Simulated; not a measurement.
Reactions of `[SH][In]([SH])[SH]`.

Program: an electronic-structure code. Geometries: PBE0-D4/def2-TZVP. ΔE: electronic, gas phase. CBS: MP2 limit from def2 TZ/QZ plus the TZ coupled-cluster correction, frozen cores. This one scheme is used for every species, atoms too. Double bonds are as drawn, so ΔE can hold a change between cis and trans. Functionals use def2-TZVPP. Open shells (•) are unrestricted, without spin–orbit coupling. Spin–orbit coupling would lower the free atoms: a little for S; strongly for In. def2 core potentials past Kr. For Br, Ge, In, Se, Sn outer-core shells are correlated without core-valence functions, so the limit isn't a true one: a few kJ/mol of doubt a bond, and 10 to 20 or more in all where bonds break to atoms. Scalar relativity is left out up to krypton. Each species was taken in one conformer, which may not be the lowest.

```
                                                                                         reaction  CCSD(T)/CBS(def2) (kJ/mol)
                                                         `[SH][In]([SH])[SH]` → 3 H• + In• + 3 S•                        1903
                   `[SH][In]([SH])[SH]` + `C[Se][SiH2]Cl` → `[SH][In]([SH])[Cl]` + `C[Se][SiH2]S`                           9
             `[SH][In]([SH])[SH]` + `F/C(Br)=C\[SiH3]` → `[SH][In]([SH])[Br]` + `F/C(S)=C\[SiH3]`                         -63
                                                `[SH][In]([SH])[SH]` + H₂ → `[SH][InH][SH]` + H₂S                          71
`[SH][In]([SH])[SH]` + `[NH2][GeH2][CH2][SiH3]` → `[NH2][In]([SH])[SH]` + `[SiH3][CH2][GeH2][SH]`                          35
            `[SH][In]([SH])[SH]` + `F[CH2][SnH2][Br]` → `[SH][In]([SH])[Br]` + `F[CH2][SnH2][SH]`                           ?
                                        `[SH][In]([SH])[SH]` + CH₃OH → `C[O][In]([SH])[SH]` + H₂S                          65
                             `[SH][In]([SH])[SH]` + `CCC(C)Cl` → `[SH][In]([SH])[Cl]` + `CCC(C)S`                           ?
                   `[SH][In]([SH])[SH]` + `C/C(Cl)=C/CO` → `[CH3][In]([SH])[SH]` + `OC/C=C(/S)Cl`                         128
                         `[SH][In]([SH])[SH]` + `CO[SiH2]SC` → `C[O][In]([SH])[SH]` + `CS[SiH2]S`                           ?
```

(1) Fill in the missing values. (Best estimate.)

Largest T1 diagnostic: 0.015, for `C[O][In]([SH])[SH]`.

Answers

(1) The program gave: `[SH][In]([SH])[SH]` + `F[CH2][SnH2][Br]` → `[SH][In]([SH])[Br]` + `F[CH2][SnH2][SH]`: -0.8 kJ/mol; `[SH][In]([SH])[SH]` + `CCC(C)Cl` → `[SH][In]([SH])[Cl]` + `CCC(C)S`: -27.4 kJ/mol; `[SH][In]([SH])[SH]` + `CO[SiH2]SC` → `C[O][In]([SH])[SH]` + `CS[SiH2]S`: +102.3 kJ/mol.

Wall times of runs on species here (2 to 15 atoms): PBE0-D4/def2-TZVPP single point (24 runs), 0.05 to 12 s each on 2 to 4 threads, plus one NVIDIA H100 GPU for 2 of the runs; PBE0-D4/def2-TZVP relaxation (24 runs), 0.15 s to 3.5 min each on 2 to 4 threads, plus one NVIDIA H100 GPU for 2 of the runs; CCSD(T)/def2-TZVPP single point (24 runs), 0.1 s to 6.3 min each on 2 to 4 threads, plus one NVIDIA H100 GPU for 4 of the runs; PBE0-D4/def2-TZVP vibrational analysis (19 runs), 0.15 s to 4.3 min each on 2 to 4 threads, plus one NVIDIA H100 GPU for one of the runs. They ran on various AMD EPYC, Arm Neoverse and Intel Xeon processors (where recorded). Some hosts and some GPUs were shared, and the program was a development build.
